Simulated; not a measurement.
CH4FO2Si, SMILES `[CH2][Si](O)(O)F` radical. Charge 0, multiplicity 2.

```xyz
9

C     0.235   -0.739    1.308
Si    0.120    0.040   -0.336
O     1.019    1.391   -0.349
O    -1.386    0.476   -0.799
F     0.653   -1.028   -1.398
H     0.437   -1.797    1.440
H     0.094   -0.176    2.224
H     0.821    2.048   -1.019
H    -1.993   -0.214   -1.071
```

Q: List the harmonic frequencies (cm⁻¹, unscaled) at PBE0-D4/def2-TZVP. (Best estimate.)

A: Computed: 88, 182, 204, 254, 268, 336, 350, 374, 603, 727, 736, 806, 820, 906, 948, 1000, 1395, 3156, 3253, 3920, 3931.

Q: Is this a minimum?

A: Yes, all 21 modes are real.

Q: Give the ideal-gas thermochemistry at 298.15 K and 1 bar (rigid rotor, harmonic oscillator; point group C1, symmetry number 1).

A: Zero-point energy 145.1 kJ/mol; H(298) − E = 167.0 kJ/mol; entropy 350.4 J/(mol·K), of which translation 165.7, rotation 109.3, vibration 69.6, electronic 5.8; G(298) − E = 62.5 kJ/mol. Modes under 100 cm⁻¹ are hindered rotations or soft bends, so the harmonic entropy is rough.

Wall-clock times of runs on this molecule (9 atoms): PBE0-D4/def2-TZVP relaxation, 44 s; PBE0-D4/def2-TZVP vibrational analysis, 1.8 min. They ran on 4 threads of Arm Neoverse V2. The hosts were shared, and the program was a development build.
